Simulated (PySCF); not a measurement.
Al₂H₆O₂, neutral, multiplicity 1. Atoms are numbered in the order given.

```xyz
10

Al     0.0000     0.0000     1.4444
Al     0.0000     0.0000    -1.4444
O      0.0000     1.1914     0.0000
H      0.0000     2.1557     0.0000
H      1.3840     0.0000     2.2187
H     -1.3840     0.0000     2.2187
O      0.0000    -1.1914     0.0000
H      0.0000    -2.1557     0.0000
H      1.3840     0.0000    -2.2187
H     -1.3840     0.0000    -2.2187
```
Charge 0, spin multiplicity 1.

The structure is a stationary point at TPSSh-D3(BJ)/def2-SVP. The geometry has at least one imaginary mode, so it is a saddle point at that level. The isomer is the one that the SMILES or the coordinates give; other isomers of the formula were not compared.

All values below come from PySCF with M06-2X/def2-TZVP.

The molecule is in vacuum.

### Question
Estimate the frontier levels, gap, dipole moment and polarisability. (The exact figures need the calculation; the answer reports its results.)

### Answer

```json
{
  "highest_occupied_level": "-8.89 eV",
  "lowest_empty_level": "-0.01 eV",
  "orbital_gap": "8.88 eV",
  "dipole_moment": "0.00 D",
  "quadrupole, principal values (traceless, Buckingham form, about the centre of nuclear charge)": "-12.11, -10.74, 22.84 D·Å",
  "mean_static_polarisability": "58.3 bohr³ (8.64 Å³)",
  "polarisability_principal_values": "53.2, 58.7, 63.1 bohr³"
}
```
